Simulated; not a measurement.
Z-matrix (Å, degrees):
```
C
H 1 1.0848
C 1 1.5153 2 114.76
H 3 1.0816 1 117.58 2 3.36
H 3 1.0826 4 114.13 1 -144.90
C 3 1.4953 4 118.25 5 -145.66
H 6 1.0816 3 118.25 4 0.00
H 6 1.0826 7 114.13 3 -145.66
Si 1 1.8563 2 115.65 3 147.09
H 9 1.4840 1 111.38 2 60.42
H 9 1.4840 10 108.16 1 122.71
H 9 1.4848 10 108.71 11 117.87
```
Charge 0, spin multiplicity 1.

Level of theory: the program with frozen-core CCSD(T)/def2-TZVPP // B3LYP-D3(BJ)/def2-TZVP.

```yaml
HF energy: -407.21219 Ha
MP2 correlation energy: -0.63981 Ha
```

Task: Estimate the CCSD correlation energy, the (T) correction, the total energy and the T1 diagnostic.

Result: 
```
Item                             Value
-----------------------  -------------
CCSD correlation energy    -0.68778 Ha
(T) correction             -0.02765 Ha
CCSD(T) total energy     -407.92762 Ha
T1 diagnostic                    0.009
```
